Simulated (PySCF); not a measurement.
Excitations are Tamm–Dancoff values on a coarser integration grid. The basis has no diffuse functions, so Rydberg states are missing or too high.

## C3H6Si, SMILES `[SiH2]1C=C1C` (charge 0, multiplicity 1)

Calculation: PBE-D3(BJ)/def2-TZVP (PySCF).

The HOMO is -6.06 eV, the dipole moment is 1.02 D and the HOMO–LUMO gap is 5.06 eV. The LUMO comes out as -1.00 eV and the S1 excitation (TDA) is 5.37 eV. The S1 oscillator strength is 0.008 and the brightest of the four lowest singlets (TDA) comes out as 6.27 eV. The T1 excitation (TDA) is 4.69 eV and the S1–T1 gap (TDA) comes out as 0.67 eV. The vertical ionisation energy (Delta-SCF) is 9.19 eV. The total energy comes out as -407.0943 Ha. The cost is roughly 90 core-seconds.

Bonded distances (Å): C1–C2 1.483, C1–H5 1.101, C1–H6 1.101, C1–H7 1.101, C2–C3 1.340, C2–Si4 1.833, C3–Si4 1.820, C3–H8 1.092, Si4–H9 1.494, Si4–H10 1.494. Bond angles (°): C2–C1–H5 110.4, C2–C1–H6 110.4, C2–C1–H7 112.1, H5–C1–H6 106.4, H5–C1–H7 108.7, H6–C1–H7 108.7, C1–C2–C3 138.6, C1–C2–Si4 153.5, C3–C2–Si4 68.0, C2–C3–Si4 69.0, C2–C3–H8 136.0, Si4–C3–H8 155.0, C2–Si4–C3 43.1, C2–Si4–H9 121.7, C2–Si4–H10 121.7, C3–Si4–H9 121.6, C3–Si4–H10 121.6, H9–Si4–H10 111.3.
Charge 0, spin multiplicity 1.
